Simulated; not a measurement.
Reaction (ligand exchange at a B–C bond): `OCCBF` + `O[SiH2][SiH3]` → `FBO[SiH2][SiH3]` + `CCO`

Gas-phase electronic energies from the program, PBE0-D4/def2-TZVP geometries. CCSD(T)/CBS is the MP2 limit (def2-TZVPP, def2-QZVPP) plus CCSD(T) − MP2 in def2-TZVPP, frozen cores. One conformer a species, not always the lowest.

```tsv
species	SCS-MP2/def2-QZVPP energy (Eh)
`OCCBF`	-279.39985
`O[SiH2][SiH3]`	-656.89072
`FBO[SiH2][SiH3]`	-781.54360
`CCO`	-154.80345
```

**Question.** Work out ΔE.

**Answer.** ΔE = (-781.54360) + (-154.80345) − (-279.39985) − (-656.89072) = -0.05648 Eh = -148.3 kJ/mol. CCSD(T)/CBS gives -145.0 kJ/mol.

Largest T1 diagnostic among the species: 0.013.

In def2-TZVPP, CCSD(T) changes the Hartree–Fock value by +12.4 kJ/mol (the triples alone add +0.9 kJ/mol) and MP2 changes it by +11.9 kJ/mol.

Wall times of runs on species here: PBE0-D4/def2-TZVP vibrational analysis (2 runs), 63 to 80 s each. They ran on 2 threads of AMD EPYC 7R13 (where recorded). Some shared hosts; development build.
